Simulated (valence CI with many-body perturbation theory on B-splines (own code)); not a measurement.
Values are calculated unless marked as measured or tabulated.
## Level structure of Po III

Level of theory: relativistic CI+MBPT: four valence electrons over a frozen Dirac-Fock core [Xe] 4f14 5d10, radial functions for each j: 11 s, 11 p, 9 d, 7 f, 5 g, 2 h, 1 i, with the one-electron correlation potential Σ1, the two-electron term Σ2, the three-electron term Σ3, Breit, model QED; selected CI, second order for the rest, scaled by the run's own slope (own B-spline code, finite nucleus).

No measured spectrum was set against this ion. As an estimate, levels hold to about 250 cm⁻¹ or 0.2 % of their energy and the worst to 1 %, as in measured heavy ions of charge 2 to 7. Core correlation moves these levels by up to 10000 cm⁻¹, and in measured spectra 5 to 20 % of such shifts remained as error; rates that hang on mixing are uncertain with them. Among the levels kept, up to 280 cm⁻¹ of a level comes from second order outside the variational space, and about a tenth of that is noise between levels of different J, which matters for small intervals.

Levels 1 to 45 of 73, with energies above the lowest level, (6s^2 6p1/2^2) J=0. "Leading %" is the weight of the configuration and term that name the level; weights of strongly mixed levels are sums over their largest components and can fall short. In the jj column 3d3/2^4 stands for four electrons in 3d with j = 3/2.

```csv
No.,Configuration,Term,J,E (cm⁻¹),Leading %,Second component,g,Leading jj
1,6s2 6p2,3P,0,0.0,78,19 % 6s2 6p2 1S,,6s^2 6p1/2^2 (95 %)
2,6s2 6p2,3P,1,19849,97,,1.501,6s^2 6p1/2 6p3/2 (97 %)
3,6s2 6p2,1D,2,24152,51,46 % 6s2 6p2 3P,1.235,6s^2 6p1/2 6p3/2 (95 %)
4,6s2 6p2,3P,2,47985,51,45 % 6s2 6p2 1D,1.266,6s^2 6p3/2^2 (94 %)
5,6s2 6p2,1S,0,59598,77,19 % 6s2 6p2 3P,,6s^2 6p3/2^2 (94 %)
6,6s 6p3,5S°,2,95013,63,22 % 6s 6p3 3P°,1.787,6s 6p1/2^2 6p3/2 (71 %)
7,6s2 6p 7s,3P°,1,106282,25,23 % 6s 6p3 3D°,0.993,6s^2 6p1/2 7s (39 %)
8,6s2 6p 7s,3P°,0,106387,96,,,6s^2 6p1/2 7s (96 %)
9,6s2 6p 7s,3P°,1,107490,42,16 % 6s 6p3 3D°,1.135,6s^2 6p1/2 7s (56 %)
10,6s2 6p 6d,3F°,2,109583,66,23 % 6s2 6p 6d 1D°,0.789,6s^2 6p1/2 6d3/2 (93 %)
11,6s2 6p 6d,3D°,2,111066,25,20 % 6s 6p3 3D°,1.375,6s^2 6p1/2 6d5/2 (52 %)
12,6s2 6p 6d,3F°,3,114397,43,26 % 6s2 6p 6d 3D°,1.176,6s^2 6p1/2 6d5/2 (78 %)
13,6s2 6p 6d,3D°,1,123058,31,18 % 6s 6p3 3D°,0.892,6s^2 6p1/2 6d3/2 (56 %)
14,6s 6p3,3D°,2,124221,43,17 % 6s2 6p 6d 3P°,1.180,6s 6p1/2 6p3/2^2 (42 %)
15,6s 6p3,3D°,3,125379,63,25 % 6s2 6p 6d 3F°,1.256,6s 6p1/2 6p3/2^2 (63 %)
16,6s2 6p 7p,3D,1,128014,69,24 % 6s2 6p 7p 1P,0.672,6s^2 6p1/2 7p1/2 (96 %)
17,6s 6p3,3P°,0,131409,68,27 % 6s2 6p 6d 3P°,,6s 6p1/2 6p3/2^2 (68 %)
18,6s2 6p 7p,3P,0,131947,72,24 % 6s2 6p 7p 1S,,6s^2 6p1/2 7p1/2 (95 %)
19,6s2 6p 7s,3P°,2,133199,82,,1.437,6s^2 6p3/2 7s (82 %)
20,6s 6p3,3P°,1,133271,31,20 % 6s2 6p 6d 3P°,1.221,6s 6p1/2 6p3/2^2 (37 %)
21,6s2 6p 6d,3D°,2,134675,23,17 % 6s 6p3 1D°,1.183,6s^2 6p3/2 6d3/2 (33 %)
22,6s2 6p 7s,1P°,1,134816,43,22 % 6s2 6p 7s 3P°,1.194,6s^2 6p3/2 7s (66 %)
23,6s2 6p 7p,3P,1,135171,47,25 % 6s2 6p 7p 3S,1.456,6s^2 6p1/2 7p3/2 (95 %)
24,6s2 6p 7p,3D,2,135443,54,26 % 6s2 6p 7p 1D,1.175,6s^2 6p1/2 7p3/2 (95 %)
25,6s2 6p 6d,3F°,4,138368,95,,1.250,6s^2 6p3/2 6d5/2 (95 %)
26,6s2 6p 6d,3P°,2,139693,38,18 % 6s2 6p 6d 1D°,1.357,6s^2 6p3/2 6d5/2 (66 %)
27,6s2 6p 6d,3D°,3,143300,30,26 % 6s2 6p 6d 1F°,1.166,6s^2 6p3/2 6d3/2 (70 %)
28,6s 6p3,3S°,1,145063,34,22 % 6s2 6p 6d 1P°,1.355,6s 6p1/2 6p3/2^2 (50 %)
29,6s2 6p 6d,3P°,0,147614,68,27 % 6s 6p3 3P°,,6s^2 6p3/2 6d3/2 (68 %)
30,6s2 6p 6d,3P°,1,147711,30,23 % 6s2 6p 6d 3D°,1.160,6s^2 6p3/2 6d3/2 (58 %)
31,6s 6p3,1D°,2,148766,27,22 % 6s2 6p 6d 3D°,1.147,6s 6p1/2 6p3/2^2 (43 %)
32,5f 6s2 6p,3G,3,150072,63,24 % 5f 6s2 6p 1F,0.844,5f5/2 6s^2 6p1/2 (92 %)
33,6s2 6p 6d,1F°,3,150428,50,36 % 6s2 6p 6d 3D°,1.154,6s^2 6p3/2 6d5/2 (73 %)
34,5f 6s2 6p,3D,3,151230,42,34 % 5f 6s2 6p 3F,1.169,5f7/2 6s^2 6p1/2 (91 %)
35,5f 6s2 6p,3G,4,151964,43,28 % 5f 6s2 6p 3F,1.097,5f7/2 6s^2 6p1/2 (94 %)
36,5f 6s2 6p,3F,2,152565,50,23 % 5f 6s2 6p 1D,0.863,5f5/2 6s^2 6p1/2 (91 %)
37,6s2 6p 6d,1P°,1,155086,34,18 % 6s 6p3 3S°,1.323,6s^2 6p3/2 6d5/2 (50 %)
38,6s2 6p 7p,3P,1,156797,44,28 % 6s2 6p 7p 1P,1.258,6s^2 6p3/2 7p1/2 (85 %)
39,6s2 6p 7p,3D,2,157509,40,27 % 6s2 6p 7p 3P,1.204,6s^2 6p3/2 7p1/2 (90 %)
40,6s2 6p 8s,3P°,0,158455,96,,,6s^2 6p1/2 8s (96 %)
41,6s2 6p 8s,3P°,1,158870,64,30 % 6s2 6p 8s 1P°,1.331,6s^2 6p1/2 8s (93 %)
42,6s2 6p 7p,3D,3,161796,93,,1.328,6s^2 6p3/2 7p3/2 (93 %)
43,6s2 6p 7p,3S,1,162337,58,30 % 6s2 6p 7p 1P,1.614,6s^2 6p3/2 7p3/2 (84 %)
44,6s2 6p 7d,3F°,2,162559,65,19 % 6s2 6p 7d 1D°,0.812,6s^2 6p1/2 7d3/2 (87 %)
45,6s2 6p 7p,3P,2,163824,51,42 % 6s2 6p 7p 1D,1.275,6s^2 6p3/2 7p3/2 (92 %)
```

The ionisation energy to 6s2 6p 2P°_1/2 of the next ion comes out as 27.557 eV (NIST: 27.3 ± 0.7 eV (semi-empirical)). All 73 levels together are meant to be complete up to 183117 cm⁻¹.

The run behind this took 8.6 min of wall time on one thread of Intel Xeon at 2.3 GHz. The host was shared with other jobs.
